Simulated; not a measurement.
A set of 12 reactions (ligand exchange), with CCSD(T)/CBS values in kJ/mol:

```csv
reaction,ΔE
`PS` + `[PH2][GaH2]` → `P[PH][GaH2]` + H₂S,-2.3
`N[SiH2]B[CH2][AlH2]` + `N[Si](O)(O)O` → `N[SiH2]O[Si](N)(O)O` + `B[CH2][AlH2]`,-117.3
`FCOBO[SiH3]` + `[OH][Al]([F])[SH]` → `[F][Al]([SH])[O][SiH3]` + `OBOCF`,-23.2
`BC(B)[SiH3]` + `OC(F)Cl` → `BOC(F)Cl` + `BC[SiH3]`,-89.7
`[AlH2][Cl]` + `CB(N)F` → `CB(F)[NH][AlH2]` + HCl,73.0
`COC#C[SiH3]` + `OB(S)S` → `[SiH3]OB(S)S` + `C#COC`,-43.4
`[SiH3][GeH3]` + `CCBS` → `CCBS[SiH3]` + GeH₄,-33.2
`Br[SiH]1CO1` + `[AsH3]` → `[AsH2][SiH]1CO1` + HBr,65.9
`[F][AlH][S][SiH3]` + `[CH3][Mg][OH]` → `[CH3][Mg][O][SiH3]` + `[F][AlH][SH]`,-64.3
`OC(F)[SiH2][SiH3]` + `C[CH2][AlH][OH]` → `C[CH2][AlH][O][SiH3]` + `OC(F)[SiH3]`,-108.1
`[OH][Al]([SH])[O][SiH3]` + `[CH3][AlH][TeH]` → `[CH3][AlH][Te][SiH3]` + `[OH][Al]([OH])[SH]`,45.7
`NC[SiH2]F` + `O[SiH](O)F` → `O[SiH](F)O[SiH2]F` + CH₃NH₂,-135.1
```

Gas-phase electronic energies from the program, PBE0-D4/def2-TZVP geometries. CCSD(T)/CBS adds triple-zeta CCSD(T) − MP2 to the extrapolated MP2 energy (def2 sets, frozen cores). This one scheme is used for every species. DFT in def2-TZVPP. B3LYP here is the variant with VWN-RPA as its local correlation; programs differ in this. def2 core potentials past Kr. For As, Br, Ga, Ge, Mg, Te outer-core shells are correlated without core-valence functions, which leaves a few kJ/mol of doubt a bond. Scalar relativity is left out up to krypton. One conformer a species, not always the lowest. Close contacts that the SMILES don't draw, and that count in the energies: H···Al 1.86 Å in `N[SiH2]B[CH2][AlH2]`; Al···F 2.01 Å in `CB(F)[NH][AlH2]`.

(1) Give the mean, mean absolute and largest difference (level minus CCSD(T)/CBS, kJ/mol) for: PBE-D4, r2SCAN-D4, PBE0-D4, B3LYP-D4, ωB97M-V, B2PLYP, PBE, B3LYP, HF/def2-TZVPP, MP2/def2-TZVPP, CCSD/def2-TZVPP, CCSD(T)/def2-TZVPP, HF/def2-QZVPP, MP2/CBS(def2). (Best estimate.)

The largest T1 diagnostic in the set is 0.014, for `P[PH][GaH2]` (customary mark 0.02).

CCSD(T)/CBS is a level of theory with its own doubt, and the functionals carry their triple-zeta basis error, so these figures describe this set and don't rank the functionals.

Results:

(1) The calculation gave: 
```json
{"level": "PBE-D4", "mean": "8.7", "mean absolute": "12.9", "largest": "33.2"}
{"level": "r2SCAN-D4", "mean": "3.7", "mean absolute": "3.8", "largest": "13.1"}
{"level": "PBE0-D4", "mean": "6.0", "mean absolute": "8.7", "largest": "21.3"}
{"level": "B3LYP-D4", "mean": "0.2", "mean absolute": "4.0", "largest": "9.7"}
{"level": "ωB97M-V", "mean": "1.7", "mean absolute": "2.5", "largest": "8.2"}
{"level": "B2PLYP", "mean": "0.0", "mean absolute": "5.6", "largest": "11.1"}
{"level": "PBE", "mean": "9.8", "mean absolute": "13.0", "largest": "33.1"}
{"level": "B3LYP", "mean": "2.1", "mean absolute": "7.1", "largest": "18.3"}
{"level": "HF/def2-TZVPP", "mean": "-5.7", "mean absolute": "23.3", "largest": "-53.3"}
{"level": "MP2/def2-TZVPP", "mean": "-1.7", "mean absolute": "2.5", "largest": "-7.6"}
{"level": "CCSD/def2-TZVPP", "mean": "-0.9", "mean absolute": "4.8", "largest": "11.3"}
{"level": "CCSD(T)/def2-TZVPP", "mean": "-0.2", "mean absolute": "2.1", "largest": "6.5"}
{"level": "HF/def2-QZVPP", "mean": "-6.7", "mean absolute": "24.5", "largest": "-55.1"}
{"level": "MP2/CBS(def2)", "mean": "-1.5", "mean absolute": "3.7", "largest": "-7.8"}
```

Wall times of runs on species here (2 to 15 atoms): PBE-D4/def2-TZVPP single point (48 runs), 0.2 to 6 s each on 2 to 4 threads, plus one NVIDIA H100 GPU for one of the runs; B3LYP-D4/def2-TZVPP single point (48 runs), 0.25 to 11 s each on 2 to 4 threads, plus one NVIDIA H100 GPU for one of the runs; B97M-V/def2-TZVPP single point (41 runs), 0.55 to 14 s each on 2 to 4 threads; wB97M-V/def2-TZVPP single point (48 runs), 0.7 to 20 s each on 2 to 4 threads, plus one NVIDIA H100 GPU for one of the runs; PBE0-D4/def2-TZVP relaxation (48 runs), 0.6 to 99 s each on 2 to 4 threads, plus one NVIDIA H100 GPU for 2 of the runs; PBE0-D4/def2-TZVP vibrational analysis (39 runs), 1.5 s to 4.3 min each on 2 to 4 threads. They ran on various AMD EPYC, Arm Neoverse and Intel Xeon processors (where recorded). Some hosts and some GPUs were shared, so the times are rough. The program was a development build.
